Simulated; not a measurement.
Results of a calculation; reference values are marked as such.
Question: The mean radii <r> (bohr) of the occupied orbitals of an atom or ion are listed with their occupations. Level of theory: Dirac Kohn-Sham, BP86, spin-unpolarised, spherical densities, point nucleus (a radial shooting solver on a logarithmic mesh with Libxc functionals).

| orbital | occ. | <r> |
|---|---|---|
| 1s1/2 | 2 | 0.01081 |
| 2s1/2 | 2 | 0.04451 |
| 2p1/2 | 2 | 0.03519 |
| 2p3/2 | 4 | 0.04757 |
| 3s1/2 | 2 | 0.1172 |
| 3p1/2 | 2 | 0.1092 |
| 3p3/2 | 4 | 0.1313 |
| 3d3/2 | 4 | 0.1122 |
| 3d5/2 | 6 | 0.1184 |
| 4s1/2 | 2 | 0.2521 |
| 4p1/2 | 2 | 0.2487 |
| 4p3/2 | 4 | 0.2898 |
| 4d3/2 | 4 | 0.2821 |
| 4d5/2 | 6 | 0.2934 |
| 4f5/2 | 6 | 0.2738 |
| 4f7/2 | 8 | 0.2791 |
| 5s1/2 | 2 | 0.5053 |
| 5p1/2 | 2 | 0.5178 |
| 5p3/2 | 4 | 0.6018 |
| 5d3/2 | 4 | 0.6470 |
| 5d5/2 | 6 | 0.6740 |
| 6s1/2 | 2 | 1.079 |
| 6p1/2 | 2 | 1.178 |
| 6p3/2 | 4 | 1.427 |
| 5f5/2 | 6 | 0.8511 |
| 5f7/2 | 8 | 0.8746 |
| 6d3/2 | 1.2 | 1.920 |
| 6d5/2 | 1.8 | 2.022 |

Name the element and its charge. Open shells, if any, are shared by 2j + 1.

Answer: Z = 106, seaborgium, charge +3: Sg3+ in [Rn] 5f14 6d3. The 1s radius gives Z: for a bare nucleus <r> = (2 gamma + 1)/(2Z) with gamma = sqrt(1 - (Z/c)^2), 0.0107 bohr for Z = 106, and screening makes it slightly larger (0.01081 here). The occupations add up to 103, and the charge is Z minus that.

Cost: the run behind this needed 0.25 s on one thread of Arm Neoverse V2. The host was shared with other jobs.
